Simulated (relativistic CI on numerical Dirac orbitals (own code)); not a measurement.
Method of calculation: Dirac-Coulomb-Breit CI, orbitals from a KLI potential per configuration, model QED (radiative potential, 1s self-energy scaled to tabulated hydrogen-like ionisation energies), unscaled Slater integrals (own radial code, finite nucleus).

Configurations in the expansion: 1s2, 1s.2s, 1s.2p, 1s.3s, 1s.3p, 1s.3d, 1s.4s, 1s.4p, 1s.4d, 1s.4f, 1s.5s, 1s.5p, 1s.5d, 1s.5f, 1s.5g, 1s.6s, 1s.6p, 1s.6d, 2s2. Levels of other configurations are missing.

At this charge energies of transitions that change n are usually good to better than 1 %, and those within a shell (Δn = 0) to a few per cent.

Outline of the computed level scheme of Hs CVII. Lowest level of each configuration: 1s2 1S_0 at 0 eV; 1s.2s 3S_1 at 141176 eV; 1s.2p 3P°_1 at 141262 eV; 1s.3s 3S_1 at 170538 eV; 1s.3p 3P°_1 at 170552 eV; 1s.3d 3D_2 at 173529 eV; 1s.4s 3S_1 at 180323 eV; 1s.4p 3P°_1 at 180328 eV; 1s.4d 3D_2 at 181558 eV.

Some strong electric-dipole decays among the lowest 27 levels: 1s.2p 1P°_1 → 1s2 1S_0 (8.9e+16 s⁻¹); 1s.2p 3P°_1 → 1s2 1S_0 (5.9e+16 s⁻¹); 1s.3p 1P°_1 → 1s2 1S_0 (2.7e+16 s⁻¹); 1s.3p 3P°_1 → 1s2 1S_0 (1.1e+16 s⁻¹); 1s.4p 1P°_1 → 1s2 1S_0 (1.1e+16 s⁻¹); 1s.3d 3D_2 → 1s.2p 3P°_1 (9.0e+15 s⁻¹); 1s.3d 3D_3 → 1s.2p 3P°_2 (8.2e+15 s⁻¹); 1s.3d 1D_2 → 1s.2p 1P°_1 (7.4e+15 s⁻¹).

LS names give the leading component of a level, which can be under half, so a name can repeat, a term be missing and a line seem to break the LS rules.

Time and hardware: a run of the calculation behind this took 4 s of wall time on one thread (processor not recorded).
